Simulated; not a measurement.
Sr+, 37 electrons, occupied as [Kr] 5s1 (the NIST ground configuration). Calculated with a radial shooting solver on a logarithmic mesh with Libxc functionals: scalar-relativistic Kohn-Sham, SCAN, spin-unpolarised, spherical densities, finite nucleus; meta-GGA in the generalised Kohn-Sham scheme; Fermi nuclear charge, rms radius 4.224 fm.

Unscreened Slater integrals over Kohn-Sham orbitals (hartree).

integral       value
F0(5s,5s)    0.22507
F0(5s,4p)    0.28163
G1(5s,4p)   0.019741
F0(5s,4s)    0.28519
G0(5s,4s)   0.011806
F0(5s,3d)    0.30112
G2(5s,3d)  0.0060179
F0(4p,4p)    0.57943
F2(4p,4p)    0.30435
F0(4p,4s)    0.61649
G1(4p,4s)    0.41472
F0(4p,3d)    0.75378
F2(4p,3d)    0.16224
G1(4p,3d)   0.052444
G3(4p,3d)   0.049509
F0(4s,4s)    0.66262
F0(4s,3d)    0.84515
G2(4s,3d)   0.069040
F0(3d,3d)     1.8348
F2(3d,3d)    0.89142
F4(3d,3d)    0.56364

Time and hardware: the calculation behind this took 0.84 s (wall time) on one thread (processor not recorded).
